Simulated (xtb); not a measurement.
xtb input (GFN2-xTB):

```bash
xtb mol.xyz --gfn 2 --sp --chrg 0 --uhf 0
```
mol.xyz:
```
13

C     -0.98678709    -1.03445055    -0.57141911
C      0.23494324    -0.12708349    -0.53220193
C      1.51139652    -0.86176702    -0.09731089
C      0.03264477     1.07922693     0.35474154
O     -0.96096491     1.32087294     0.98859726
H     -1.18955169    -1.44910212     0.41713847
H     -1.87546212    -0.48709159    -0.88436886
H     -0.82498958    -1.86191599    -1.26379133
H      0.42112651     0.28673450    -1.53365566
H      1.74532745    -1.66297410    -0.79889901
H      2.37033770    -0.18884560    -0.05706659
H      1.38122391    -1.30610074     0.89168198
H      0.90652256     1.76675683     0.39732543
```

Output:

```
           -------------------------------------------------
          |                Calculation Setup                |
           -------------------------------------------------

           -------------------------------------------------
          |                 G F N 2 - x T B                 |
           -------------------------------------------------

        Reference                      10.1021/acs.jctc.8b01176
      * Hamiltonian:
        H0-scaling (s, p, d)           1.850000    2.230000    2.230000
        zeta-weighting                 0.500000
      * Dispersion:
        s8                             2.700000
        a1                             0.520000
        a2                             5.000000
        s9                             5.000000
      * Repulsion:
        kExp                           1.500000    1.000000
        rExp                           1.000000
      * Coulomb:
        alpha                          2.000000
        third order                    shell-resolved
        anisotropic                    true
        a3                             3.000000
        a5                             4.000000
        cn-shift                       1.200000
        cn-exp                         4.000000
        max-rad                        5.000000

          ...................................................
          :                      SETUP                      :
          :.................................................:
          :  # basis functions                  28          :
          :  # atomic orbitals                  28          :
          :  # shells                           18          :
          :  # electrons                        30          :
          :  max. iterations                   250          :
          :  Hamiltonian                  GFN2-xTB          :
          :  restarted?                      false          :
          :  GBSA solvation                  false          :
          :  PC potential                    false          :
          :  electronic temp.          300.0000000     K    :
          :  accuracy                    1.0000000          :
          :  -> integral cutoff          0.2500000E+02      :
          :  -> integral neglect         0.1000000E-07      :
          :  -> SCF convergence          0.1000000E-05 Eh   :
          :  -> wf. convergence          0.1000000E-03 e    :
          :  Broyden damping             0.4000000          :
          :  net charge                          0          :
          :  unpaired electrons                  0          :
          ...................................................

 iter      E             dE          RMSdq      gap      omega  full diag
   1    -16.8462178 -0.168462E+02  0.387E+00    4.52       0.0  T
   2    -16.8887398 -0.425220E-01  0.189E+00    3.58       1.0  T
   3    -16.8934192 -0.467931E-02  0.132E+00    3.95       1.0  T
   4    -16.8966728 -0.325364E-02  0.195E-01    3.71       1.0  T
   5    -16.8967984 -0.125605E-03  0.776E-02    3.76       1.0  T
   6    -16.8968119 -0.135255E-04  0.300E-02    3.75       1.0  T
   7    -16.8968125 -0.540627E-06  0.107E-02    3.75       2.6  T
   8    -16.8968127 -0.259115E-06  0.245E-03    3.75      11.3  T
   9    -16.8968127 -0.220177E-08  0.942E-04    3.75      29.4  T
  10    -16.8968127 -0.310294E-08  0.256E-04    3.75     108.5  T

   *** convergence criteria satisfied after 10 iterations ***

         #    Occupation            Energy/Eh            Energy/eV
      -------------------------------------------------------------
         1        2.0000           -0.7163228             -19.4921
       ...           ...                  ...                  ...
         9        2.0000           -0.5087140             -13.8428
        10        2.0000           -0.4868995             -13.2492
        11        2.0000           -0.4763102             -12.9611
        12        2.0000           -0.4702802             -12.7970
        13        2.0000           -0.4549192             -12.3790
        14        2.0000           -0.4470920             -12.1660
        15        2.0000           -0.4010495             -10.9131 (HOMO)
        16                         -0.2632265              -7.1628 (LUMO)
        17                          0.0592440               1.6121
        18                          0.0820626               2.2330
        19                          0.1119156               3.0454
        20                          0.1325470               3.6068
       ...                                ...                  ...
        28                          0.6024634              16.3939
      -------------------------------------------------------------
                  HL-Gap            0.1378229 Eh            3.7504 eV
             Fermi-level           -0.3321380 Eh           -9.0379 eV

 SCC (total)                   0 d,  0 h,  0 min,  0.009 sec
 SCC setup                      ...        0 min,  0.000 sec (  2.076%)
 Dispersion                     ...        0 min,  0.000 sec (  1.098%)
 classical contributions        ...        0 min,  0.000 sec (  0.409%)
 integral evaluation            ...        0 min,  0.001 sec ( 11.632%)
 iterations                     ...        0 min,  0.005 sec ( 51.398%)
 molecular gradient             ...        0 min,  0.003 sec ( 29.408%)
 printout                       ...        0 min,  0.000 sec (  3.148%)

         :::::::::::::::::::::::::::::::::::::::::::::::::::::
         ::                     SUMMARY                     ::
         :::::::::::::::::::::::::::::::::::::::::::::::::::::
         :: total energy             -16.685684884295 Eh    ::
         :: gradient norm              0.017267126001 Eh/a0 ::
         :: HOMO-LUMO gap              3.750352992764 eV    ::
         ::.................................................::
         :: SCC energy               -16.896804587598 Eh    ::
         :: -> isotropic ES            0.022850876967 Eh    ::
         :: -> anisotropic ES          0.003379522660 Eh    ::
         :: -> anisotropic XC          0.007671273010 Eh    ::
         :: -> dispersion             -0.006461971739 Eh    ::
         :: repulsion energy           0.211119703303 Eh    ::
         :: add. restraining           0.000000000000 Eh    ::
         :: total charge               0.000000000000 e     ::
         :::::::::::::::::::::::::::::::::::::::::::::::::::::

           -------------------------------------------------
          |                Property Printout                |
           -------------------------------------------------

    * Orbital Energies and Occupations

         #    Occupation            Energy/Eh            Energy/eV
      -------------------------------------------------------------
         1        2.0000           -0.7163228             -19.4921
       ...           ...                  ...                  ...
         3        2.0000           -0.6105376             -16.6136
         4        2.0000           -0.6050148             -16.4633
         5        2.0000           -0.5742686             -15.6266
         6        2.0000           -0.5584223             -15.1954
         7        2.0000           -0.5409356             -14.7196
         8        2.0000           -0.5247572             -14.2794
         9        2.0000           -0.5087140             -13.8428
        10        2.0000           -0.4868995             -13.2492
        11        2.0000           -0.4763102             -12.9611
        12        2.0000           -0.4702802             -12.7970
        13        2.0000           -0.4549192             -12.3790
        14        2.0000           -0.4470920             -12.1660
        15        2.0000           -0.4010495             -10.9131 (HOMO)
        16                         -0.2632265              -7.1628 (LUMO)
        17                          0.0592440               1.6121
        18                          0.0820626               2.2330
        19                          0.1119156               3.0454
        20                          0.1325470               3.6068
        21                          0.1560095               4.2452
        22                          0.1822312               4.9588
        23                          0.1986025               5.4042
        24                          0.2155207               5.8646
        25                          0.2331817               6.3452
        26                          0.2537512               6.9049
       ...                                ...                  ...
        28                          0.6024634              16.3939
      -------------------------------------------------------------
                  HL-Gap            0.1378229 Eh            3.7504 eV
             Fermi-level           -0.3321380 Eh           -9.0379 eV

     #   Z          covCN         q      C6AA      α(0)
     1   6 C        3.753    -0.103    22.535     6.769
     2   6 C        3.849    -0.028    21.039     6.524
     3   6 C        3.754    -0.105    22.571     6.774
     4   6 C        2.761     0.211    23.536     7.945
     5   8 O        0.856    -0.321    20.169     6.021
     6   1 H        0.924     0.051     2.309     2.376
     7   1 H        0.925     0.050     2.317     2.380
     8   1 H        0.924     0.040     2.450     2.448
     9   1 H        0.923     0.056     2.247     2.344
    10   1 H        0.924     0.050     2.326     2.385
    11   1 H        0.924     0.040     2.447     2.447
    12   1 H        0.924     0.046     2.373     2.409
    13   1 H        0.921     0.015     2.812     2.623

 Mol. C6AA /au·bohr⁶  :       1278.229435
 Mol. C8AA /au·bohr⁸  :      27156.415636
 Mol. α(0) /au        :         53.445674

Wiberg/Mayer (AO) data.
largest (>0.10) Wiberg bond orders for each atom

 ---------------------------------------------------------------------------
     #   Z sym  total        # sym  WBO       # sym  WBO       # sym  WBO
 ---------------------------------------------------------------------------
     1   6 C    3.994 --     2 C    1.011     8 H    0.986     6 H    0.985
                             7 H    0.985
     2   6 C    3.995 --     1 C    1.011     4 C    0.995     3 C    0.984
                             9 H    0.937
     3   6 C    3.994 --    12 H    0.987    11 H    0.986    10 H    0.984
                             2 C    0.984
     4   6 C    3.912 --     5 O    1.930     2 C    0.995    13 H    0.931
     5   8 O    2.095 --     4 C    1.930
     6   1 H    0.997 --     1 C    0.985
     7   1 H    0.997 --     1 C    0.985
     8   1 H    0.998 --     1 C    0.986
     9   1 H    0.997 --     2 C    0.937
    10   1 H    0.998 --     3 C    0.984
    11   1 H    0.998 --     3 C    0.986
    12   1 H    0.998 --     3 C    0.987
    13   1 H    1.000 --     4 C    0.931
 ---------------------------------------------------------------------------

Topologies differ in total number of bonds
Writing topology from bond orders to xtbtopo.mol

molecular dipole:
                 x           y           z       tot (Debye)
 q only:        0.654      -0.520      -0.592
   full:        0.851      -0.494      -0.690       3.055
molecular quadrupole (traceless):
                xx          xy          yy          xz          yz          zz
 q only:        0.428       2.298      -0.116       1.709      -1.752      -0.312
  q+dip:       -0.244       3.418       0.180       2.109      -2.201       0.064
   full:       -0.303       3.062       0.096       2.578      -2.690       0.207

           -------------------------------------------------
          | TOTAL ENERGY              -16.685684884295 Eh   |
          | GRADIENT NORM               0.017267126001 Eh/α |
          | HOMO-LUMO GAP               3.750352992764 eV   |
Note: The following floating-point exceptions are signalling: IEEE_UNDERFLOW_FLAG IEEE_DENORMAL
normal termination of xtb
           -------------------------------------------------

------------------------------------------------------------------------
------------------------------------------------------------------------
 total:
 SCF:
```
